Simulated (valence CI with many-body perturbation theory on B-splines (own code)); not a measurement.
## Ra LVIII: electric-dipole lines

Method: valence CI with perturbative core correlation (CI+MBPT): three valence electrons over a frozen Dirac-Fock core [Ar] 3d10, radial functions for each j: 11 s, 11 p, 9 d, 7 f, 5 g, 2 h, 1 i, with the one-electron correlation potential Σ1, the two-electron term Σ2, the three-electron term Σ3, Breit, model QED; selected CI, second order for the rest (own B-spline code, finite nucleus).

No measured spectrum was set against this ion. As an estimate, large intervals hold to a few tenths of a per cent, small ones and those within an open d or f shell to about a per cent.

Lines 151 to 200 of 281 in falling wavelength, among levels below 8538.3 × 10³ cm⁻¹, chosen from the strongest by gf and those to the six lowest levels. Wavelengths and rates use the calculated energies. Electric multipoles are in the length gauge, E1 and E2 with the static RPA response of the core. Weak lines are less certain than strong ones. Lines between different terms over intervals too small for the method are left out, as are lines whose strength nearly cancels. The highest levels of a list are the least certain.

Levels are named by their leading jj configuration (3d3/2^4 stands for four electrons in 3d with j = 3/2), which in mixed levels can hold well under half, so a name can repeat and another be missing. Letters in brackets count levels of one name in rising energy.

```tsv
λ vac (Å)	Upper	Lower	A (s⁻¹)	log gf	Branch %
31.91	(4p1/2 4p3/2 4d3/2) J=5/2 [b]	(4s 4p1/2 4d3/2) J=3/2 [b]	1.85e+12	0.23	34.0
31.88	(4p3/2^3) J=3/2	(4s 4p3/2^2) J=1/2	1.09e+12	-0.18	17.6
31.86	(4p1/2 4p3/2 4d3/2) J=3/2 [b]	(4s 4p1/2 4d3/2) J=1/2	6.60e+11	-0.40	11.7
31.81	(4p1/2 4p3/2^2) J=1/2	(4s 4p1/2 4p3/2) J=3/2 [b]	2.17e+12	-0.18	72.5
31.79	(4p1/2 4p3/2 4d5/2) J=7/2 [b]	(4s 4p1/2 4d5/2) J=5/2 [b]	5.07e+11	-0.21	22.2
31.72	(4p1/2 4p3/2 4d3/2) J=7/2	(4s 4p1/2 4d3/2) J=5/2	1.98e+12	0.38	93.7
31.70	(4p1/2^2 4p3/2) J=3/2	(4s 4p1/2^2) J=1/2	1.08e+12	-0.19	86.2
31.66	(4p1/2 4p3/2 4d3/2) J=1/2 [b]	(4s 4p1/2 4d3/2) J=1/2	1.12e+12	-0.47	21.9
31.66	(4p1/2 4p3/2 4d5/2) J=3/2 [a]	(4s 4p1/2 4d5/2) J=5/2 [a]	5.23e+11	-0.50	24.1
31.64	(4p1/2 4p3/2 4d3/2) J=5/2 [a]	(4s 4p1/2 4d3/2) J=3/2 [a]	7.90e+11	-0.15	50.9
31.64	(4s 4p1/2 4p3/2) J=3/2 [b]	(4s^2 4p1/2) J=1/2	1.60e+12	-0.02	97.6
31.56	(4p1/2 4p3/2 4d5/2) J=1/2	(4s 4p1/2 4d5/2) J=3/2	1.09e+12	-0.49	53.4
31.52	(4p1/2 4p3/2 4d5/2) J=5/2 [a]	(4s 4p1/2 4d5/2) J=5/2 [a]	1.45e+11	-0.89	7.3
31.52	(4p1/2 4p3/2^2) J=3/2	(4s 4p1/2 4p3/2) J=5/2	2.42e+11	-0.84	6.2
31.48	(4s 4p3/2^2) J=1/2	(4s^2 4p3/2) J=3/2	2.03e+12	-0.22	99.6
31.45	(4s 4p1/2 4p3/2) J=1/2	(4s^2 4p1/2) J=1/2	2.85e+12	-0.07	98.4
31.41	(4p1/2 4p3/2 4d3/2) J=3/2 [a]	(4s 4p1/2 4d3/2) J=3/2 [a]	1.34e+12	-0.10	62.1
31.41	(4s 4p3/2 4d3/2) J=5/2 [b]	(4s^2 4d3/2) J=3/2	4.17e+12	0.57	61.7
31.40	(4s 4p3/2 4d3/2) J=1/2 [b]	(4s^2 4d3/2) J=3/2	3.12e+12	-0.04	47.7
31.40	(4p1/2 4p3/2 4d5/2) J=3/2 [b]	(4s 4p1/2 4d5/2) J=5/2 [b]	1.17e+12	-0.16	38.0
31.39	(4p1/2 4p3/2^2) J=5/2	(4s 4p1/2 4p3/2) J=5/2	1.14e+12	0.00	43.1
31.38	(4p1/2 4p3/2 4d3/2) J=1/2 [a]	(4s 4p1/2 4d3/2) J=3/2 [a]	1.99e+12	-0.23	94.0
31.25	(4s 4p3/2 4d5/2) J=3/2 [b]	(4s^2 4d5/2) J=5/2	2.45e+12	0.16	75.1
31.18	(4p1/2 4p3/2 4d5/2) J=7/2 [b]	(4s 4p1/2 4d5/2) J=7/2	6.66e+11	-0.11	29.2
31.15	(4s 4p3/2^2) J=3/2	(4s^2 4p3/2) J=3/2	4.24e+12	0.39	100.0
30.92	(4s 4p3/2 4d5/2) J=5/2 [b]	(4s^2 4d5/2) J=5/2	2.29e+12	0.29	61.8
30.65	(4p1/2 4p3/2^2) J=3/2	(4s 4p1/2 4p3/2) J=3/2 [a]	1.74e+12	-0.01	44.7
30.53	(4p1/2 4p3/2^2) J=5/2	(4s 4p1/2 4p3/2) J=3/2 [a]	4.05e+09	-2.47	0.2
30.53	(4p1/2 4p3/2 4d5/2) J=5/2 [b]	(4s 4p1/2 4d5/2) J=5/2 [a]	8.77e+11	-0.13	29.1
30.40	(4p1/2 4p3/2 4d3/2) J=5/2 [b]	(4s 4p1/2 4d3/2) J=5/2	1.54e+11	-0.89	2.8
30.22	(4p3/2^3) J=3/2	(4s 4p3/2^2) J=5/2	9.34e+11	-0.29	15.0
29.80	(4p1/2 4p3/2^2) J=1/2	(4s 4p1/2 4p3/2) J=3/2 [a]	9.71e+10	-1.59	3.2
29.64	(4p1/2 4p3/2 4d3/2) J=5/2 [b]	(4s 4p1/2 4d3/2) J=3/2 [a]	2.11e+11	-0.78	3.9
28.65	(4s 4p1/2 4d3/2) J=3/2 [a]	(4s 4p1/2^2) J=1/2	9.85e+10	-1.31	64.9
28.48	(4s 4p3/2 4d3/2) J=3/2 [a]	(4s 4p1/2 4p3/2) J=3/2 [b]	7.76e+09	-2.42	0.2
28.46	(4s 4p3/2 4d3/2) J=1/2 [a]	(4s 4p1/2 4p3/2) J=3/2 [b]	1.02e+11	-1.60	3.4
28.45	(4s 4p3/2 4d3/2) J=5/2 [a]	(4s 4p1/2 4p3/2) J=3/2 [b]	7.60e+10	-1.26	2.0
28.42	(4p1/2 4p3/2 4d3/2) J=3/2 [a]	(4p1/2^2 4p3/2) J=3/2	2.13e+11	-0.99	9.9
28.00	(4s 4d3/2^2) J=3/2	(4s 4p1/2 4d3/2) J=1/2	2.44e+12	0.06	42.8
27.83	(4p1/2 4p3/2 4d5/2) J=3/2 [b]	(4s 4p1/2 4d3/2) J=1/2	4.06e+11	-0.72	13.2
27.66	(4s 4d3/2^2) J=5/2	(4s 4p1/2 4d3/2) J=3/2 [b]	3.90e+12	0.43	54.5
27.52	(4s 4p3/2 4d3/2) J=3/2 [a]	(4s 4p1/2 4p3/2) J=5/2	5.48e+11	-0.60	16.6
27.50	(4s 4p3/2 4d3/2) J=5/2 [a]	(4s 4p1/2 4p3/2) J=5/2	2.21e+12	0.18	58.9
27.35	(4s 4p3/2 4d3/2) J=3/2 [b]	(4s 4p1/2 4p3/2) J=1/2	1.79e+12	-0.10	32.2
27.21	(4s 4p3/2 4d3/2) J=3/2 [b]	(4s 4p1/2 4p3/2) J=3/2 [b]	1.92e+12	-0.07	34.6
27.19	(4s 4p3/2 4d3/2) J=7/2	(4s 4p1/2 4p3/2) J=5/2	2.97e+12	0.42	98.2
27.16	(4s 4d3/2^2) J=1/2	(4s 4p1/2 4d3/2) J=3/2 [b]	4.20e+12	-0.03	62.1
27.08	(4p1/2 4p3/2 4d3/2) J=3/2 [b]	(4p1/2^2 4p3/2) J=3/2	4.38e+12	0.28	77.6
27.00	(4s 4d3/2^2) J=1/2	(4s 4p1/2 4d3/2) J=1/2	2.45e+12	-0.27	36.1
26.97	(4s 4p1/2 4d3/2) J=1/2	(4s 4p1/2^2) J=1/2	4.10e+12	-0.05	98.1
```

The calculation behind this needed 1.7 min (wall time) on one thread of Arm Neoverse V2. The host was shared with other jobs.
